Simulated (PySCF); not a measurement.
Molecule: `O=[Se](F)F`, F$_{2}$OSe.

Structure with atom numbers: `[O:1]=[Se:2]([F:3])[F:4]`.

Geometry PBE0-D3(BJ)/def2-SVP throughout; GIAO in PySCF 2.14, gas phase, one conformer, non-relativistic; equivalent atoms averaged; functional PBE0.

(1) How do the absolute shieldings σ depend on the basis set? (ppm; last column core-seconds on shared hosts with different chips, so compare them loosely)

(2) Which nucleus moves most, in ppm?

(3) Taking the largest basis, pcSseg-3 (307 functions), as the yardstick, rank the others by their worst heavy-atom deviation.

Results:

(1) 
```csv
basis set,functions,O1,Se2,F3/F4,core-s
STO-3G,33,108.5,2001.8,324.1,1.1
pcSseg-0,52,-164.4,306.9,122.1,2.3
6-31G,54,-125.7,662.4,99.8,2.2
cc-pVDZ,69,-75.0,592.5,128.4,2.7
6-31G*,74,-59.3,638.0,119.3,2.9
def2-SVP,74,-69.3,492.9,127.8,2.7
pcSseg-1,92,-103.6,316.8,106.8,4.7
aug-cc-pVDZ,105,-62.9,652.8,129.9,5.4
cc-pVTZ,133,-80.5,497.7,114.1,7.8
def2-TZVP,141,-79.4,467.5,116.4,5.6
pcSseg-2,171,-87.9,351.6,114.0,8.6
pcSseg-3,307,-88.6,367.5,109.9,27
```

(2) Se2 (selenium bonded to 2 F, O): from 306.9 ppm with pcSseg-0 to 2001.8 ppm with STO-3G. The smallest spread is 224.4 ppm, at F3/F4.

(3) pcSseg-2 16.0 ppm (171 functions), pcSseg-1 50.7 ppm (92 functions), pcSseg-0 75.8 ppm (52 functions), def2-TZVP 100.0 ppm (141 functions), def2-SVP 125.3 ppm (74 functions), cc-pVTZ 130.2 ppm (133 functions), cc-pVDZ 225.0 ppm (69 functions), 6-31G* 270.4 ppm (74 functions), aug-cc-pVDZ 285.3 ppm (105 functions), 6-31G 294.9 ppm (54 functions), STO-3G 1634.3 ppm (33 functions).

Relativistic effects, spin–orbit coupling among them, are left out; they matter for Se and for the light atoms bonded to it.

A small basis that lands close on one nucleus may do so by chance; judge by the trend and by all nuclei.

Hardware for the timed runs behind this: one thread of Arm Neoverse V1 or Intel Xeon 6975P-C (where recorded). Some machines were shared with other jobs.
